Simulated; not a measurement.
Level of theory: frozen-core CCSD(T)/cc-pVTZ // CAM-B3LYP-D3(BJ)/def2-TZVP run with an electronic-structure code.

Input:
```yaml
crystal:
  periodic: [false, false, false]
  atoms:
    - { symbol: N, position_ang: [1.300025, -0.248498, -0.038688] }
    - { symbol: C, position_ang: [0.169185, -0.032596, -0.004924] }
    - { symbol: B, position_ang: [-1.262223, 0.240817, 0.03776] }
    - { symbol: N, position_ang: [-2.486893, 0.4753, 0.074039] }
    - { symbol: H, position_ang: [2.279905, -0.435023, -0.068186] }
basis:
  gaussian: { orbitals: cc-pVTZ }
correlation:
  method: ccsd_t
```

Output:

```
WARN dft: RAYON_NUM_THREADS=2 ignored (pool sized by the plan → 2); use --threads N
Functional definition: HF
802 factors; integrals over basis functions are off by at most 1.2e-3 eV
mean field evaluation 1: about -4671.5871 eV, gradient 5.4e1 eV
mean field evaluation 2: about -4671.5925 eV, gradient 5.4e1 eV
mean field evaluation 4: about -4679.1779 eV, gradient 7.2e0 eV
mean field evaluation 8: about -4679.4050 eV, gradient 5.6e-1 eV
mean field evaluation 16: about -4679.1700 eV, gradient 7.2e0 eV
mean field evaluation 32: about -4665.7891 eV, gradient 4.0e1 eV
mean field evaluation 64: about -4671.1878 eV, gradient 5.7e0 eV
mean field evaluation 96: about -4671.3794 eV, gradient 1.1e-3 eV
mean field evaluation 128: about -4671.3794 eV, gradient 2.2e-3 eV
mean field -4679.40597922 eV, -171.9649979209 hartree, gradient 4.3e-6 eV, S^2 0.000000; 6 other end points of the search recorded, 0 dependent functions left out; unrestricted orbitals would lower it
determinant -4679.40597922 eV, -171.9649979209 hartree, with singles and doubles -4697.14477933 eV, -172.6168868012 hartree
determinant -4671.37938474 eV, -171.6700260144 hartree, with singles and doubles -4687.77913268 eV, -172.2727056353 hartree
4 core orbitals not correlated
reference -4679.40597922 eV, -171.9649979209 hartree; 9, 9 occupied and 121, 121 virtual orbitals, 802 factors
second order -17.84258731 eV of doubles, -0.00000000 eV of singles
cycle   1  -17.54058185 eV  change    -1.2e0 eV  update   2.6e-2
cycle   2  -17.60781390 eV  change   -6.7e-2 eV  update   6.6e-3
cycle   3  -17.59871621 eV  change    9.1e-3 eV  update   4.7e-3
cycle   4  -17.59556598 eV  change    3.2e-3 eV  update   1.4e-3
cycle   5  -17.59657208 eV  change   -1.0e-3 eV  update   1.1e-3
cycle   6  -17.59643351 eV  change    1.4e-4 eV  update   3.8e-4
cycle   7  -17.59645085 eV  change   -1.7e-5 eV  update   1.4e-4
cycle   8  -17.59653155 eV  change   -8.1e-5 eV  update   5.4e-5
cycle   9  -17.59652119 eV  change    1.0e-5 eV  update   2.5e-5
cycle  10  -17.59651275 eV  change    8.4e-6 eV  update   1.6e-5
perturbative correction -1.13445393 eV, -0.0416904129 hartree
Total energy: -4698.13694590 eV, -172.6533482501 hartree
```

Cost: very roughly 19 core-seconds.
